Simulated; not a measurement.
The numbers below are computed, except where a source is named.
Task: These are the eigenvalues of the occupied orbitals of an atom or ion with whole-number occupations (eV). Level of theory: scalar-relativistic Kohn-Sham, BLYP, spin-polarised, spherical densities, finite nucleus; Fermi nuclear charge, rms radius of each element as measured or else 0.836 A^(1/3) + 0.57 fm (a radial shooting solver on a logarithmic mesh with Libxc functionals).

| orbital | eigenvalue |
|---|---|
| 1s down | -135496.4 |
| 1s up | -135496.4 |
| 2s up | -25969.55 |
| 2s down | -25969.53 |
| 2p up | -21070.01 |
| 2p down | -21070.00 |
| 3s up | -6687.326 |
| 3s down | -6686.817 |
| 3p up | -5346.830 |
| 3p down | -5346.291 |
| 3d up | -4292.763 |
| 3d down | -4292.337 |
| 4s up | -1764.034 |
| 4s down | -1763.706 |
| 4p up | -1327.165 |
| 4p down | -1326.893 |
| 4d up | -925.9540 |
| 4d down | -925.6503 |
| 4f up | -515.0768 |
| 4f down | -514.5912 |
| 5s up | -401.8372 |
| 5s down | -400.2775 |
| 5p up | -262.8322 |
| 5p down | -260.8360 |
| 5d up | -127.1914 |
| 5d down | -124.8644 |
| 6s up | -56.7703 |
| 6s down | -54.7398 |
| 6p up | -24.5764 |
| 6p down | -23.1676 |
| 5f up | -4.7873 |
| 7s up | -3.9590 |
| 7s down | -3.7954 |
| 5f down | -2.6267 |

Which element is it, and in what charge state? The configuration may be excited. Open shells, if any, are filled with parallel spins first.

Result: Z = 98, californium, charge 0: Cf in [Rn] 5f10 7s2. The list shows which subshells hold electrons but not how many an open one holds; the 1s level, -4979.4 hartree, gives Z - s = 99.8 by -(Z - s)^2/2, which with screening and relativity narrows Z to a few neighbours, and the depths of the outer levels then fix element, charge and occupations together.

Run time: the calculation behind this took 0.39 s of wall time on one thread (processor not recorded).
